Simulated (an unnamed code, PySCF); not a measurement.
Reaction R1 + R2 → P1, each structure at its B3LYP-D3(BJ)/def2-TZVP stationary point, reached from a drawn start (curvature not checked).
R1, H6OSi2 (SMILES [SiH3]O[SiH3]) (charge 0, multiplicity 1):
```xyz
9

O     -0.0035    -0.1903    -0.4252
Si     1.5784    -0.0497    -0.0303
H      1.7540    -0.2138     1.4323
H      2.3367    -1.1000    -0.7427
H      2.0820     1.2834    -0.4329
Si    -1.5788     0.0217    -0.0359
H     -2.3807    -0.9984    -0.7446
H     -1.7658    -0.1261     1.4271
H     -2.0222     1.3733    -0.4476
```
P1, H8O2Si2 (SMILES O.[SiH3]O[SiH3]) (charge 0, multiplicity 1):
| atom | x (Å) | y (Å) | z (Å) |
|---|---|---|---|
| O | -0.1408 | -0.0631 | 0.2275 |
| Si | 1.4595 | -0.0056 | 0.6416 |
| H | 1.5689 | 0.1729 | 2.1088 |
| H | 2.1116 | -1.2652 | 0.2359 |
| H | 2.0861 | 1.1427 | -0.0455 |
| Si | -1.6385 | 0.0119 | 0.9140 |
| H | -2.5398 | -0.8637 | 0.1380 |
| H | -1.5683 | -0.4415 | 2.3217 |
| H | -2.1341 | 1.4057 | 0.8687 |
| H | -0.0230 | -0.3271 | -1.7956 |
| O | 0.3733 | -0.3452 | -2.6769 |
| H | 0.4452 | 0.5783 | -2.9381 |
R2: H2O (SMILES O), charge 0, multiplicity 1.

P less R. No zero-point or thermal terms. One arrangement of each flexible species, with no search for the lowest. No counterpoise correction.

The values were computed with the unnamed code with Gaussian orbitals; PySCF for the D3/D4 terms. No computed number here is a measurement.

Task: One of these levels gives -3.33 kcal/mol for the reaction energy. Name it.
A. B3LYP-D3(BJ)/def2-TZVPPD
B. wB97X-V/def2-TZVPPD
C. PBE/def2-TZVPPD
D. SVWN5/def2-TZVPPD

Result: A, B3LYP-D3(BJ)/def2-TZVPPD. The others give -5.44 (SVWN5/def2-TZVPPD), -2.32 (PBE/def2-TZVPPD), -2.90 (wB97X-V/def2-TZVPPD)
